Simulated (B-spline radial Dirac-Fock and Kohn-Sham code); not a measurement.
**Electron momentum distribution of Bh⁸³⁺: Compton profiles**

System: bohrium as Bh⁸³⁺, [Ar] 3d6 (predicted ground configuration).

Model: the impulse approximation on Dirac-Fock orbitals of the configuration average with a finite nucleus. Program: a radial atomic solver. pz is in atomic units of momentum; subshell profiles are per electron, for a selection of subshells; open shells are spread over both j values by their weights.

```
 pz   J total   J 2s1/2   J 2p3/2   J 3d5/2
  0    0.4954    0.0208    0.0127    0.0197
1.2    0.4941    0.0207    0.0127    0.0197
1.4    0.4936    0.0207    0.0127    0.0197
1.6    0.4930    0.0207    0.0127    0.0197
1.8    0.4924    0.0207    0.0127    0.0197
  2    0.4917    0.0206    0.0127    0.0197
2.5    0.4896    0.0205    0.0127    0.0197
  3    0.4870    0.0204    0.0127    0.0197
  4    0.4804    0.0202    0.0127    0.0196
  5    0.4719    0.0198    0.0126    0.0196
  7    0.4491    0.0190    0.0126    0.0196
 10    0.4021    0.0173    0.0125    0.0192
 15    0.3071    0.0138    0.0120    0.0171
 20    0.2209    0.0102    0.0111    0.0131
 30    0.1162   0.00457   0.00812   0.00533
 40   0.06647   0.00174   0.00513   0.00172
 60   0.02562  0.000500   0.00166  0.000178
100  0.006976  0.000406  0.000177  4.45e-06
```

J(0) = 0.4954. The 3p3/2 subshell gives the largest part, 24 %.

Mean momentum ⟨p⟩ by subshell (a.u.): 1s1/2 156, 2s1/2 55.1, 2p1/2 70.4, 2p3/2 49.9, 3s1/2 27.3, 3p1/2 32.2, 3p3/2 26.3, 3d3/2 31.3, 3d5/2 29.8.

Values without a named source are computed, but for edge energies of neutral atoms, which are taken from tables.
